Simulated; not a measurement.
Reactions of `F[SiH]([SiH3])[GeH3]`.

Computed with an electronic-structure code on PBE0-D4/def2-TZVP structures; ΔE is electronic, products minus reactants. CCSD(T)/CBS is the MP2 limit (def2-TZVPP, def2-QZVPP) plus CCSD(T) − MP2 in def2-TZVPP, frozen cores. This one scheme is used for every species. DFT in def2-TZVPP. No spin–orbit coupling; open shells (•) take unrestricted orbitals. For Ge outer-core shells are correlated without core-valence functions, which leaves a few kJ/mol of doubt a bond. Scalar relativity is left out up to krypton. Each species was taken in one conformer, which may not be the lowest.

```json
{"reaction": "`F[SiH]([SiH3])[GeH3]` + H₂ → `F[SiH2][SiH3]` + GeH₄", "CCSD(T)/CBS(def2) (kcal/mol)": "-0.9"}
{"reaction": "`F[SiH]([SiH3])[GeH3]` + PH₃ → `F[SiH]([SiH3])P` + GeH₄", "CCSD(T)/CBS(def2) (kcal/mol)": "-2.3"}
{"reaction": "`F[SiH]([SiH3])[GeH3]` → `F[SiH][GeH3]`• + `[SiH3]`•", "CCSD(T)/CBS(def2) (kcal/mol)": "78.9"}
{"reaction": "`F[SiH]([SiH3])[GeH3]` + HCl → `F[SiH](Cl)[GeH3]` + SiH₄", "CCSD(T)/CBS(def2) (kcal/mol)": "-25.6"}
{"reaction": "`F[SiH]([SiH3])[GeH3]` + H–F → `F[SiH](F)[SiH3]` + GeH₄", "CCSD(T)/CBS(def2) (kcal/mol)": "-31.2"}
{"reaction": "`F[SiH]([SiH3])[GeH3]` + `[AlH]1[SiH2][S]1` → `[SiH3][SiH]1[AlH][S]1` + `F[SiH2][GeH3]`", "CCSD(T)/CBS(def2) (kcal/mol)": "-3.3"}
{"reaction": "`F[SiH]([SiH3])[GeH3]` + `CB(O)F` → `CB(F)O[SiH3]` + `F[SiH2][GeH3]`", "CCSD(T)/CBS(def2) (kcal/mol)": "?"}
{"reaction": "`F[SiH]([SiH3])[GeH3]` → `[GeH3]`• + `F[SiH][SiH3]`•", "CCSD(T)/CBS(def2) (kcal/mol)": "76.7"}
{"reaction": "`F[SiH]([SiH3])[GeH3]` + `OCF` → `O[CH](F)[GeH3]` + `F[SiH2][SiH3]`", "CCSD(T)/CBS(def2) (kcal/mol)": "?"}
{"reaction": "`F[SiH]([SiH3])[GeH3]` → `F[SiH2][GeH2][SiH3]`", "CCSD(T)/CBS(def2) (kcal/mol)": "?"}
```

(1) Fill in the missing values. (Best estimate.)

Largest T1 diagnostic: 0.015, for `F[SiH][SiH3]`•.

Results:

(1) The program gave: `F[SiH]([SiH3])[GeH3]` + `CB(O)F` → `CB(F)O[SiH3]` + `F[SiH2][GeH3]`: -20.4 kcal/mol; `F[SiH]([SiH3])[GeH3]` + `OCF` → `O[CH](F)[GeH3]` + `F[SiH2][SiH3]`: +12.7 kcal/mol; `F[SiH]([SiH3])[GeH3]` → `F[SiH2][GeH2][SiH3]`: -5.9 kcal/mol.

Wall times of runs on species here (2 to 11 atoms): PBE0-D4/def2-TZVPP single point (23 runs), 0.05 to 6 s each on 2 to 4 threads; PBE0-D4/def2-TZVP relaxation (23 runs), 0.15 to 75 s each on 2 to 4 threads; CCSD(T)/def2-TZVPP single point (23 runs), 0.1 s to 7.1 min each on 2 to 4 threads, plus one NVIDIA H100 GPU for one of the runs; PBE0-D4/def2-TZVP vibrational analysis (22 runs), 0.15 s to 3.4 min each on 2 to 4 threads. They ran on various AMD EPYC, Arm Neoverse and Intel Xeon processors (where recorded). Some hosts and some GPUs were shared, and the program was a development build.
